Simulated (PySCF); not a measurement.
Two-component Hartree-Fock for Fr(55+) (francium, charge +55)

Start: [Ar] 3d10 4s2 4p2; 4p1/2 filled at m_j = -1/2, +1/2. Calculated with PySCF 2.14 in an even-tempered Gaussian basis (16 s from 8.9 bohr⁻², ratio 2.8; 13 p from 12 bohr⁻², ratio 2.8; 8 d from 21 bohr⁻², ratio 2.8; 4 f from 48 bohr⁻², ratio 3): generalised Hartree-Fock with the X2C-1e Hamiltonian and a Gaussian nucleus; one run each with spin-orbit coupling (SO) switched off, then screened by Boettger's factors.

| spinor shell | electrons | ε, spin-free (eV) | ε, screened SO (eV) | weight of nominal j (screened SO) | rms radius, screened SO (bohr) |
| --- | --- | --- | --- | --- | --- |
| 1s1/2 | 2 | -104903.6 | -104839.6 | 1.000 | 0.0166 |
| 2s1/2 | 2 | -21897.4 | -21873.9 | 1.000 | 0.0671 |
| 2p1/2 | 2 | -19028.9 | -21158.5 | 1.000 | 0.0564 |
| 3s1/2 | 2 | -7662.5 | -7652.0 | 1.000 | 0.169 |
| 3p1/2 | 2 | -6834.2 | -7341.2 | 1.000 | 0.161 |
| 3p3/2 | 4 | -6834.2 | -6634.3 | 1.000 | 0.177 |
| 3d3/2 | 4 | -6070.2 | -6152.5 | 1.000 | 0.153 |
| 3d5/2 | 6 | -6070.2 | -6003.8 | 1.000 | 0.157 |
| 4s1/2 | 2 | -3668.6 | -3665.0 | 1.000 | 0.352 |
| 4p1/2 | 2 | -3392.7 | -3549.4 | 1.000 | 0.338 |

Q: Where does 2p3/2 lie, and what is the 2p spin-orbit splitting (screened SO)?

A: At -18230.5 eV, 2928.0 eV above 2p1/2.

| quantity | spin-free | screened SO |
| --- | --- | --- |
| E (hartree) | -21847.48748 | -21913.82805 |
| M_J | 0 | 0 |
| ⟨J²⟩ | 2.001 | 0.000 |
| ⟨L²⟩ | 2.000 | 1.418 |
| ⟨S²⟩ | 2.000 | 1.418 |

Breit and QED terms are absent; they matter most for the inner s and p1/2 levels.

Densities and radii are taken from the X2C orbitals without a picture-change correction, which distorts them close to the nucleus.

Without spin-orbit coupling the j labels of p, d and f shells carry no meaning; the spin-free column gives the mean over the occupied spinors of each nl shell.

Cost: of two timed runs behind this, the shorter took 7.1 s of wall time and the longer 14 s, on one thread of Arm Neoverse V1. The hosts were shared, so the times are rough. Work shared with other runs, such as the integrals, isn't counted.
